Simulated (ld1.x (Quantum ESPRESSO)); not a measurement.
**Logarithmic derivatives: silver, PAW**

ld1.x (Quantum ESPRESSO) 7.5 input, shortened:

```
&input
   title='Ag', zed=47., rel=1, dft='PBESOL', iswitch=3,
   config='[Kr] 4d10 5s1 5p0'
 /
 &inputp
   pseudotype=3, lpaw=.true., tm=.true., lloc=-1, rcloc=1.35,
   nlcc=.true., new_core_ps=.true., rcore=1.10,
   which_augfun='GAUSS', rmatch_augfun=1.20
 /
6
4S  1  0   2.00   0.00  1.20  1.45  0.0
5S  2  0   1.00   0.00  1.20  1.45  0.0
4P  2  1   6.00   0.00  1.50  1.70  0.0
5P  3  1   0.00   0.00  1.50  1.70  0.0
4D  3  2  10.00   0.00  1.15  1.35  0.0
4D  3  2   0.00   0.50  1.15  1.35  0.0
 &test
   configts(1)='4s2 4p6 4d10 5s1 5p0'
 /
```

The phase is arctan(r·u′/u) with u = r·R(r), unwrapped; energies in Ry, scanned from -9 to 5 Ry. A pole is an energy at which the radial function vanishes at the test radius. The pseudo phase is shifted by a multiple of π to meet the all-electron one at the reference energy, and phase errors are pseudo minus all-electron; the curves can meet again beyond the range given. Levels narrower than the energy grid can be missing from the lists of poles.

| channel | radius (bohr) | reference energy (Ry) | poles, all-electron | poles, pseudo | unbroken range about the reference energy with phases within 0.05 rad | phase error 1 Ry above the reference energy (rad) |
| --- | --- | --- | --- | --- | --- | --- |
| s | 1.86 | -0.32 | -6.77 | -6.77 | the whole range | +0.000 |
| p | 1.86 | -0.05 | -3.89 | -3.90 | below 2.4 | -0.002 |
| d | 1.86 | -0.55 | 0.61 | 0.61 | the whole range | +0.000 |

The ghost test of this file was not conclusive. Its overlap operator is not positive definite in a basis up to 400 Ry (lowest eigenvalue p -0.24), so the file is unfit for use: the generalised eigenproblem breaks down once the basis is large enough, and its test numbers describe a broken file.

Phases in the s channel:

```
E (Ry)  all-electron  pseudo
 -9.00         1.339   1.339
 -8.52         1.317   1.317
 -8.04         1.276   1.276
 -7.56         1.151   1.151
 -7.08        -0.989  -0.989
 -6.60        -1.636  -1.636
 -6.12        -1.715  -1.714
 -5.64        -1.751  -1.751
 -5.16        -1.776  -1.776
 -4.68        -1.797  -1.797
 -4.20        -1.818  -1.818
 -3.72        -1.840  -1.840
 -3.24        -1.865  -1.865
 -2.76        -1.893  -1.893
 -2.28        -1.928  -1.928
 -1.80        -1.971  -1.971
 -1.32        -2.027  -2.027
 -0.84        -2.104  -2.104
 -0.36        -2.216  -2.216
  0.12        -2.386  -2.386
  0.60        -2.658  -2.658
  1.08        -3.073  -3.072
  1.56        -3.551  -3.550
  2.04        -3.925  -3.924
  2.52        -4.163  -4.162
  3.00        -4.313  -4.311
  3.48        -4.413  -4.411
  3.96        -4.483  -4.481
  4.44        -4.535  -4.533
  4.92        -4.576  -4.574
```

Timing: the calculation behind this took 7.2 s (wall time) on one thread (processor not recorded).
